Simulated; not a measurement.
A set of 12 reactions (ligand exchange), with CCSD(T)/CBS values in kJ/mol:

```tsv
reaction	ΔE
`CC(C)[Si]Cl` + `CC(C)(C)O` → `CC(C)(C)O[Si]Cl` + `CCC`	-165.5
`O[SiH]([SiH3])P` + `O[SiH3]` → `[SiH3]OP` + `O[SiH2][SiH3]`	43.1
`CB[NH][AlH][CH3]` + `[SH][GeH3]` → `[CH3][AlH][S][GeH3]` + `CBN`	-50.4
`[SiH3][N]([SiH3])[GeH3]` + `OB(O)F` → `OB(F)O[SiH3]` + `[SiH3][NH][GeH3]`	-27.2
`C[O][SnH]([Cl])[O][SiH3]` + `[CH3][AlH][TeH]` → `[CH3][AlH][Te][SiH3]` + `C[O][SnH]([OH])[Cl]`	42.1
`C[O][Ga]([Br])[O][SiH3]` + `C[SiH2][AlH][OH]` → `C[SiH2][AlH][O][SiH3]` + `C[O][Ga]([OH])[Br]`	-9.5
`N#C[SiH](F)F` + CH₃OH → `CO[SiH](F)C#N` + H–F	22.6
`OC[SiH2]F` + H₂S → `OC[SiH2]S` + H–F	68.2
`C#CC[SiH3]` + `C[SiH](N)[AlH2]` → `C[SiH]([AlH2])N[SiH3]` + `C#CC`	-79.8
`B[SiH2]N[SiH3]` + `C[O][AlH][NH2]` → `B[NH][AlH][O]C` + `[SiH3]N[SiH3]`	-150.0
`C#CO[SiH2]F` + HCl → `F[SiH2]Cl` + `C#CO`	2.8
`[AlH2][NH][SiH2]O[SiH3]` + `CC(=N)O` → `C/C(O)=[N]\[AlH2]` + `N[SiH2]O[SiH3]`	17.6
```

Computed with an electronic-structure code on PBE0-D4/def2-TZVP structures; ΔE is electronic, products minus reactants. CCSD(T)/CBS adds triple-zeta CCSD(T) − MP2 to the extrapolated MP2 energy (def2 sets, frozen cores). This one scheme is used for every species. DFT in def2-TZVPP. B3LYP here is the variant with VWN-RPA as its local correlation; programs differ in this. Elements past krypton have def2 core potentials. For Br, Ga, Ge, Sn, Te outer-core shells are correlated without core-valence functions, which leaves a few kJ/mol of doubt a bond. Scalar relativity is left out up to krypton. One conformer a species, not always the lowest. Close contacts that the SMILES don't draw, and that count in the energies: H···Al 2.00 Å in `C[SiH]([AlH2])N[SiH3]`.

(1) Give the mean, mean absolute and largest difference (level minus CCSD(T)/CBS, kJ/mol) for: PBE-D4, r2SCAN-D4, B3LYP-D4, ωB97M-V, B2PLYP, PBE, PBE0, B3LYP, SCS-MP2/def2-TZVPP, CCSD(T)/def2-TZVPP, HF/def2-QZVPP, MP2/def2-QZVPP, SCS-MP2/def2-QZVPP, MP2/CBS(def2). (Estimate.)

The largest T1 diagnostic in the set is 0.014, for `C/C(O)=[N]\[AlH2]` (customary mark 0.02).

CCSD(T)/CBS is a level of theory with its own doubt, and the functionals carry their triple-zeta basis error, so these figures describe this set and don't rank the functionals.

Answers

(1) The calculation gave: 
| level | mean | mean absolute | largest |
| --- | --- | --- | --- |
| PBE-D4 | -2.2 | 6.1 | -17.8 |
| r2SCAN-D4 | -1.6 | 4.1 | -6.5 |
| B3LYP-D4 | -1.1 | 3.9 | -12.0 |
| ωB97M-V | -1.3 | 3.1 | -5.4 |
| B2PLYP | -0.3 | 5.2 | 10.7 |
| PBE | -1.5 | 6.2 | -17.6 |
| PBE0 | -1.5 | 5.1 | -13.0 |
| B3LYP | 0.0 | 8.0 | 15.6 |
| SCS-MP2/def2-TZVPP | 0.2 | 4.0 | -9.5 |
| CCSD(T)/def2-TZVPP | 1.1 | 1.8 | 4.8 |
| HF/def2-QZVPP | 2.2 | 14.3 | -30.4 |
| MP2/def2-QZVPP | -1.6 | 2.2 | -6.6 |
| SCS-MP2/def2-QZVPP | -0.3 | 3.4 | -9.1 |
| MP2/CBS(def2) | -2.2 | 3.0 | -6.5 |

Wall times of runs on species here (2 to 16 atoms): PBE-D4/def2-TZVPP single point (47 runs), 0.2 to 14 s each on 2 to 4 threads, plus one NVIDIA H100 GPU for 4 of the runs; r2SCAN-D4/def2-TZVPP single point (47 runs), 0.45 to 18 s each on 2 to 4 threads, plus one NVIDIA H100 GPU for 4 of the runs; MP2/def2-QZVPP single point (37 runs), 4.3 to 58 s each on 2 to 4 threads, plus one NVIDIA H100 GPU for 6 of the runs; PBE0-D4/def2-TZVP vibrational analysis (35 runs), 1.2 s to 9.2 min each on 2 to 4 threads, plus one NVIDIA H100 GPU for 2 of the runs. They ran on various AMD EPYC, Arm Neoverse and Intel Xeon processors (where recorded). Some hosts and some GPUs were shared, so the times are rough. The program was a development build.
